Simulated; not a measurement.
Question: All-electron atom: U L in [Kr] 4d7 (the NIST ground configuration). All-electron calculation, Dirac Kohn-Sham, exchange-only PBE, spin-unpolarised, spherical densities, finite nucleus; open shells fill j = l - 1/2 first; Fermi nuclear charge, rms radius 5.8571 fm. Program: a radial shooting solver on a logarithmic mesh with Libxc functionals.

Spin-orbit splittings of the eigenvalues, e(l+1/2) - e(l-1/2), with zeta = 2 splitting/(2l+1) and mean radii in bohr:

shell  occ.  splitting (eV)  zeta (eV)  <r> j=l-1/2  <r> j=l+1/2
2p        6            3828       2552      0.04576      0.05597
3p        6               ?          ?       0.1370       0.1547
3d       10           183.6      73.42       0.1333       0.1385
4p        6           286.0      190.7       0.2937       0.3208
4d        7           57.86      23.15       0.3085       0.3159

Estimate the 3p splitting.

Answer: 900.4 eV (zeta = 600.2 eV).

Cost: the calculation behind this took 0.1 s (wall time) on one thread (processor not recorded).
